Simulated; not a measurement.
Species: C₃H₈OSe, net charge 0, singlet state. SMILES: C(CC[SeH])O

Atoms: O1, C2, C3, C4, Se5, H6, H7, H8, H9, H10, H11, H12, H13. Bonds: O1-C2, O1-H6, C2-C3, C2-H7, C2-H8, C3-C4, C3-H9, C3-H10, C4-Se5, C4-H11, C4-H12, Se5-H13.

Optimised bond lengths (Å) and angles (degrees) at several levels: HF/def2-TZVP with the program; SVWN5/def2-TZVP with the program; PBE/def2-TZVP with the program; r2SCAN/def2-TZVP with the program; B3LYP-D3(BJ)/def2-TZVP with the program; PBE0/def2-TZVP with the program; wB97X-V/def2-TZVP with the program.

| coordinate | HF/def2-TZVP | SVWN5/def2-TZVP | PBE/def2-TZVP | r2SCAN/def2-TZVP | B3LYP-D3(BJ)/def2-TZVP | PBE0/def2-TZVP | wB97X-V/def2-TZVP |
|---|---|---|---|---|---|---|---|
| O1-C2 | 1.401 | 1.405 | ___ | 1.423 | 1.424 | 1.412 | 1.420 |
| O1-H6 | 0.941 | 0.972 | ___ | 0.963 | 0.962 | 0.960 | 0.961 |
| C2-C3 | 1.518 | 1.502 | ___ | 1.518 | 1.520 | 1.514 | 1.519 |
| C2-H7 | 1.089 | 1.112 | ___ | 1.101 | 1.098 | 1.100 | 1.100 |
| C3-H9 | 1.084 | 1.105 | ___ | 1.095 | 1.092 | 1.094 | 1.095 |
| C3-H10 | 1.083 | 1.104 | ___ | 1.093 | 1.091 | 1.093 | 1.094 |
| C4-Se5 | 1.958 | 1.944 | ___ | 1.968 | 1.976 | 1.956 | 1.951 |
| C4-H12 | 1.081 | 1.102 | ___ | 1.091 | 1.089 | 1.091 | 1.092 |
| C2-O1-H6 | 110.3 | 109.2 | ___ | 108.2 | 108.9 | 108.7 | 108.7 |
| O1-C2-C3 | 108.2 | 107.9 | 107.8 | 107.6 | 107.9 | 108.0 | 107.8 |

Problem. What belongs in the gaps?

Solution. 
- O1-C2, PBE/def2-TZVP: 1.430
- O1-H6, PBE/def2-TZVP: 0.971
- C2-C3, PBE/def2-TZVP: 1.524
- C2-H7, PBE/def2-TZVP: 1.108
- C3-H9, PBE/def2-TZVP: 1.102
- C3-H10, PBE/def2-TZVP: 1.100
- C4-Se5, PBE/def2-TZVP: 1.979
- C4-H12, PBE/def2-TZVP: 1.098
- C2-O1-H6, PBE/def2-TZVP: 108.0
